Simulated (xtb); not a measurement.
xtb input (GFN-FF):

```bash
xtb mol.xyz --gfnff --opt tight --chrg 0 --uhf 0
```
mol.xyz:
```
3

Hf     0.00062220    -0.00152625    -0.16617974
F      1.69377076    -0.00684155     0.67118886
F     -1.69874835     0.01905151     0.65824903
```

Output:

```
           -------------------------------------------------
          |                Calculation Setup                |
           -------------------------------------------------

          ==================== Thresholds ====================
          CN  :   150.00000
          rep :   500.00000
          disp:  2500.00000
          HB1 :   250.00000
          HB2 :   450.00000

          Pauling EN used:
          Z : 9  EN :  3.98
          Z :72  EN :  1.30
          electric field strengths (au): 0.000

           -------------------------------------------------
          |           Force Field Initialization            |
           -------------------------------------------------

          distances ...
          ----------------------------------------
          generating topology and atomic info file ...
          pair mat ...
          computing topology distances matrix with Floyd-Warshall algo ...
          making topology EEQ charges ...
          #fragments for EEQ constrain: 1
          ----------------------------------------
          generating topology and atomic info file ...
          pair mat ...
          computing topology distances matrix with Floyd-Warshall algo ...
          making topology EEQ charges ...
          #fragments for EEQ constrain: 1
          rings ...
          # BATM   0
          # H in HB   0
          doing iterative Hueckel for 2 subsystem(s) ...

  atom   neighbors  erfCN metchar sp-hybrid imet pi  qest     coordinates
    1  Hf      2    1.92   0.01         1    2    0   0.435    0.001176   -0.002884   -0.314034
    2  F       1    0.98   0.00         0    0    0  -0.217    3.200763   -0.012929    1.268363
    3  F       1    0.98   0.00         0    0    0  -0.217   -3.210169    0.036002    1.243910

          #atoms :   3
          #bonds :   2
          #angl  :   1
          #tors  :   0
          #nmol  :   1
          #optfrag :   1
           -------------------------------------------------
          |                   G F N - F F                   |
          |          A general generic force-field          |
          |                  Version 1.0.3                  |
           -------------------------------------------------
          Number of HB bonds (bound hydrogen)     0
          Number of HB bonds (unbound hydrogen)   0
          Number of XB bonds                      0

 E+G (total)                   0 d,  0 h,  0 min,  0.000 sec
 distance/D3 list               ...        0 min,  0.000 sec (  1.030%)
[...]
     iter. time                 ...        0 min,  0.000 sec
 * total energy  :    -0.5456853 Eh     change       -0.3499128E-07 Eh
   gradient norm :     0.0000333 Eh/α   predicted    -0.3050075E-07 ( -12.83%)
   displ. norm   :     0.0003986 α      lambda       -0.5214389E-08
   maximum displ.:     0.0003984 α      in ANC's #1, #2, #3, ...

   *** GEOMETRY OPTIMIZATION CONVERGED AFTER 10 ITERATIONS ***

------------------------------------------------------------------------
 total energy gain   :        -0.0060992 Eh       -3.8273 kcal/mol
 total RMSD          :         0.7859503 a0        0.4159 Å
 total power (kW/mol):        -1.6013399 (step)********** (real)
------------------------------------------------------------------------

 ANCopt (total)                0 d,  0 h,  0 min,  0.001 sec
 optimizer setup                ...        0 min,  0.000 sec (  8.221%)
 model hessian                  ...        0 min,  0.000 sec ( 13.642%)
 ANC generation                 ...        0 min,  0.000 sec (  9.701%)
 coordinate transformation      ...        0 min,  0.000 sec (  2.561%)
 single point calculation       ...        0 min,  0.000 sec ( 15.108%)
 optimization log               ...        0 min,  0.000 sec ( 12.493%)
 hessian update                 ...        0 min,  0.000 sec (  1.467%)
 rational function              ...        0 min,  0.000 sec ( 16.089%)

================
 final structure:
================
3
 xtb: 6.7.1
Hf          -0.00145237589626        0.00356265782939        0.38790745490318
F            1.86639138048230       -0.01069559639793        0.39479971988006
F           -1.86929439458605        0.01781664856854        0.38055097521675

 Bond Distances (Angstroems)
 ---------------------------
Hf1-F2=1.8679        Hf1-F3=1.8679        F2-Hf1=1.8679        F3-Hf1=1.8679
 Hf F  Rav=1.8679 sigma=0.0000  Rmin=1.8679  Rmax=1.8679     2

 selected bond angles (degree)
 --------------------
F3-Hf1-F2=179.99

 selected dihedral angles (degree)
 ---------------------------------

           -------------------------------------------------
          |                Final Singlepoint                |
           -------------------------------------------------
         :::::::::::::::::::::::::::::::::::::::::::::::::::::
         ::                     SUMMARY                     ::
         :::::::::::::::::::::::::::::::::::::::::::::::::::::
         :: total energy              -0.545685337801 Eh    ::
         :: gradient norm              0.000033308765 Eh/a0 ::
         ::.................................................::
         :: bond energy               -0.444474950529 Eh    ::
         :: angle energy               0.000000000341 Eh    ::
         :: torsion energy             0.000000000000 Eh    ::
         :: repulsion energy           0.003875846531 Eh    ::
         :: electrostat energy        -0.104583995124 Eh    ::
         :: dispersion energy         -0.000502239020 Eh    ::
         :: HB energy                  0.000000000000 Eh    ::
         :: XB energy                  0.000000000000 Eh    ::
         :: bonded atm energy          0.000000000000 Eh    ::
         :: external energy            0.000000000000 Eh    ::
         :: add. restraining           0.000000000000 Eh    ::
         :: total charge              -0.000000000000 e     ::
         :::::::::::::::::::::::::::::::::::::::::::::::::::::

           -------------------------------------------------
          |                Property Printout                |
           -------------------------------------------------

molecular dipole:
                 x           y           z       tot (Debye)
 q only:       -0.000       0.000       0.000       0.001
           -------------------------------------------------
          |                Geometry Summary                 |
           -------------------------------------------------

      molecular mass/u    :      216.4817850
   center of mass at/Å    :       -0.0014522       0.0035623       0.3878668
  moments of inertia/u·Å² :        0.1687905E-05   0.1325743E+03   0.1325743E+03
rotational constants/cm⁻¹ :        0.9987311E+07   0.1271561E+00   0.1271561E+00

 * 2 selected distances

     #   Z          #   Z                                           value/Å
     1  72 Hf       2   9 F                                       1.8679111 (min)
     1  72 Hf       3   9 F                                       1.8679111 (max)

 * 1 distinct bonds (by element types)

   Z      Z             #   av. dist./Å        max./Å        min./Å
   9 F   72 Hf          2     1.8679111     1.8679111     1.8679111

optimized geometry written to: xtbopt.xyz

           -------------------------------------------------
          | TOTAL ENERGY               -0.545685337801 Eh   |
          | GRADIENT NORM               0.000033308765 Eh/α |
           -------------------------------------------------
########################################################################
[WARNING] Runtime exception occurred
-1- gfnff_setup: Could not read topology file.
########################################################################

------------------------------------------------------------------------
------------------------------------------------------------------------
 total:
 SCF:
 ANC optimizer:
Note: The following floating-point exceptions are signalling: IEEE_UNDERFLOW_FLAG IEEE_DENORMAL
normal termination of xtb
```
